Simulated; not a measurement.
## 1,2-elimination

Start structure (CH$_{4}$FGaS, singlet), relaxed at PBE0-D4/def2-TZVP:

| atom | x (Å) | y (Å) | z (Å) |
| --- | --- | --- | --- |
| Ga1 | 0.0088 | -0.2037 | -0.4986 |
| F2 | 1.3386 | -0.6834 | -1.5513 |
| S3 | -1.9378 | -0.5167 | -1.4548 |
| H4 | -1.3668 | -0.9915 | -2.5753 |
| C5 | 0.4200 | 0.4983 | 1.2674 |
| H6 | 0.9967 | -0.2401 | 1.8271 |
| H7 | 1.0291 | 1.3984 | 1.1673 |
| H8 | -0.4887 | 0.7387 | 1.8183 |

The step: CH₄FGaS ([CH3][Ga]([F])[SH]) → CH₃GaS ([CH3][Ga][S]) + HF; bonds formed: F2–H4; bonds broken: Ga1–F2, S3–H4. Program: an electronic-structure code. Basis: def2-TZVPP and def2-QZVPP. Cores are frozen in the correlated methods. Filled d shells of the heavier atoms are correlated. The def2 sets are not built for correlating such inner shells, so the correlated values are less sure here. Extrapolation: Hartree–Fock as exp(−7.88 √X), correlation as X^−2.97. Energies below are by CCSD(T) at an estimated basis limit (MP2 extrapolated from triple and quadruple zeta, plus CCSD(T) − MP2 in triple zeta).

(1) What are the electronic barrier and the energy of the step, from the start structure to the end structure? (Judge from chemistry; the value comes from the calculation.)

The T1 diagnostic stays at or below 0.015.

Results:

(1) By the calculation: Barrier 31.73 kcal/mol; step energy 28.18 kcal/mol (uphill); reverse barrier, their difference, 3.55 kcal/mol. Barrier and step energy count from the start structure, the reverse barrier from the end structure.

The saddle point: One imaginary mode of 655i cm⁻¹.
| pair | start (Å) | saddle (Å) | end (Å) |
| --- | --- | --- | --- |
| F2–H4 | 2.91 | 1.12 | 0.97 |
| Ga1–F2 | 1.76 | 2.06 | 2.39 |
| S3–H4 | 1.34 | 1.74 | 2.15 |

Zero-point energy (harmonic, PBE0-D4): ZPE is 29.78 kcal/mol at the start and 28.48 kcal/mol at the saddle, so the barrier goes from 31.73 to 30.43 kcal/mol.

Labels in which every atom is bracketed show which atoms are joined, not bond orders.

For scale, one of the runs: CCSD(T)/def2-TZVPP, 208 basis functions (an equivalent command: `dft run in.yaml --threads 4`). Time: 64 s of wall clock on 4 CPU threads; the host was shared. Peak host memory: 2.8 GiB.
